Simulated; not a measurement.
Reactions of C2H9BSSi (`CBC[SiH2]S`).

Program: an electronic-structure code. Geometries: PBE0-D4/def2-TZVP. ΔE: electronic, gas phase. CCSD(T)/CBS is the MP2 limit (def2-TZVPP, def2-QZVPP) plus CCSD(T) − MP2 in def2-TZVPP, frozen cores. This one scheme is used for every species. For Ge outer-core shells are correlated without core-valence functions, which leaves a few kJ/mol of doubt a bond. Scalar relativity is left out up to krypton. Each species was taken in one conformer, which may not be the lowest.

| reaction | CCSD/CBS(def2) (eV) | HF/CBS(def2) (eV) | CCSD(T)/CBS(def2) (eV) |
| --- | --- | --- | --- |
| `CBC[SiH2]S` + `[OH][AlH2]` → `[AlH2][O][SiH2]S` + `CBC` | -1.13 | -1.43 | -1.08 |
| `CBC[SiH2]S` + `OC1(F)BC1` → `FC1([SiH2]S)BC1` + `CBCO` | 0.62 | 0.62 | 0.62 |
| `CBC[SiH2]S` + `BNC` → `BN(C)[SiH2]S` + `CBC` | -0.22 | -0.29 | -0.21 |
| `CBC[SiH2]S` → `CB[SiH2]SC` | 0.99 | 0.95 | 0.99 |
| `CBC[SiH2]S` → `BCSC[SiH3]` | 1.97 | 1.90 | 1.97 |
| `CBC[SiH2]S` + `[NH2][Al]([F])[SH]` → `BC[SiH2]S` + `C[S][Al]([NH2])[F]` | 0.77 | 0.70 | 0.77 |
| `CBC[SiH2]S` + `[OH][GeH3]` → `S[SiH2][O][GeH3]` + `CBC` | -1.09 | -1.33 | -1.06 |
| `CBC[SiH2]S` + H₂O → `CBC[SiH2]O` + H₂S | -0.33 | -0.55 | -0.29 |
| `CBC[SiH2]S` + `COBF` → `FB[SiH2]S` + `CBCOC` | 2.93 | 2.87 | 2.94 |
| `CBC[SiH2]S` → `CCBS[SiH3]` | -0.15 | -0.22 | -0.16 |

Largest T1 diagnostic: 0.014, for `FB[SiH2]S`.

Wall times of runs on species here (3 to 14 atoms): PBE0-D4/def2-TZVPP single point (23 runs), 0.2 to 5.5 s each; PBE0-D4/def2-TZVP vibrational analysis (18 runs), 0.8 s to 4.5 min each. They ran on 2 to 4 threads of various AMD EPYC, Arm Neoverse and Intel Xeon processors (where recorded). Some hosts were shared with other jobs. The program was a development build.
